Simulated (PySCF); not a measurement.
A run that did not reach its result, on `CN(C)CCB(O)O` (driver script around PySCF, density fitting, GFN2-xTB geometry as the base; each input is a line of settings and coordinates in Å).

Command:
```bash
OMP_NUM_THREADS=1 python probes_run.py task.json out
```
Input:
```
{"job": {"kind": "j", "xc": "PBE0", "basis": "cc-pVDZ", "scf": {"max_cycle": 2}}, "charge": 0, "multiplicity": 1}
C     -1.467014    -0.723182     0.478437
N     -0.827858     0.424414    -0.131166
C     -1.792278     1.465819    -0.414521
C     -0.079837     0.073977    -1.328555
C      1.093352    -0.871568    -1.040550
B      1.944868    -0.366334     0.215032
O      2.648580     0.783422     0.095523
O      1.932852    -1.120523     1.341548
H     -2.028804    -0.392253     1.351083
H     -2.159691    -1.236686    -0.209096
H     -0.703757    -1.423968     0.805869
H     -2.556181     1.154802    -1.146845
H     -1.273141     2.339256    -0.807324
H     -2.295517     1.748530     0.509417
H      0.325500     1.005287    -1.730795
H     -0.740504    -0.374813    -2.095412
H      1.714213    -0.900700    -1.936397
H      0.725388    -1.882105    -0.870806
H      3.112472     1.095697     0.873540
H      2.422207    -0.788393     2.095972
```

Output:
```
final grid: 153912 points
cycle   1  E = -389.2091529240  dE =  9.814e-01  |g| = 8.829e-01  |ddm| = 8.070e+00
cycle   2  E = -389.1189351363  dE =  9.022e-02  |g| = 1.135e+00  |ddm| = 2.779e+00
SCF not converged, last energy = -389.1189351363
```

Cost: about 14 s of CPU time on one thread; the machine was shared, so the figure is rough.

Q: What went wrong, and what mends it?

A: The cap of 2 cycles ended the SCF with an orbital gradient of 1.1e+00, before the energy threshold of 1e-09 Eh and the gradient threshold (its square root) were both met. Raise the cap. Its energy and orbitals aren't self-consistent and shouldn't be used.
